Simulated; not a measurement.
Total energies of AlCl2(CCH) (C2HAlCl2) from the program at PBE0-D4/def2-TZVPD, gas phase (1 Eh = 27.2114 eV = 2625.5 kJ/mol). The reference geometry is relaxed at PBE0-D4/def2-SVP.

| atom | x (Å) | y (Å) | z (Å) |
| --- | --- | --- | --- |
| Al1 | 1.0525 | 0.5184 | 0.0045 |
| Cl2 | 1.4422 | 2.1525 | -1.2304 |
| Cl3 | 2.5765 | -0.1719 | 1.2488 |
| C4 | -0.6387 | -0.3154 | -0.0035 |
| C5 | -1.7331 | -0.8543 | -0.0079 |
| H6 | -2.6994 | -1.3293 | -0.0115 |

```
                 state   geometry  energy (Eh)
      charge 0 singlet  reference  -1239.28956
     charge -1 doublet  reference  -1239.29738
free Al atom (doublet)          –   -242.24900
free Cl atom (doublet)          –   -459.99797
 free C atom (triplet)          –    -37.80543
 free H atom (doublet)          –     -0.50104
```

**Question.** Work out the vertical electron affinity, to the doublet.

**Answer.** E(charge 0 singlet) − E(charge -1 doublet) = -1239.28956 − (-1239.29738) = 0.00782 Eh = 0.21 eV.

**Question.** What is the binding energy per atom against free atoms?

**Answer.** Atoms: 1 × (-242.24900) + 2 × (-459.99797) + 2 × (-37.80543) + 1 × (-0.50104) = -1238.35684 Eh. Binding: -1238.35684 − (-1239.28956) = 0.93272 Eh = 25.38 eV, or 4.23 eV for each of 6 atoms (no zero-point energy, no counterpoise term).

At PBE0-D4/def2-TZVPD the highest occupied level of the charge -1 doublet lies above zero (up to 1.45 eV). By energy differences its removal costs 0.21 eV (vertical, to the charge 0 singlet, at PBE0-D4/def2-TZVPD); a positive level beside a positive removal energy at the same level points to self-interaction error.

Cost: of two timed runs behind this (PBE0-D4/def2-TZVPD single point; inputs of 6 atoms), the shorter needed 3.2 s of wall time and the longer 9.5 s, on 4 threads of Arm Neoverse V2. Launch command: `dft run in.yaml --threads 4 --pin off --events-out ev --progress --plain --max-ram 3916MiB`. The hosts were shared, and the program was a development build.
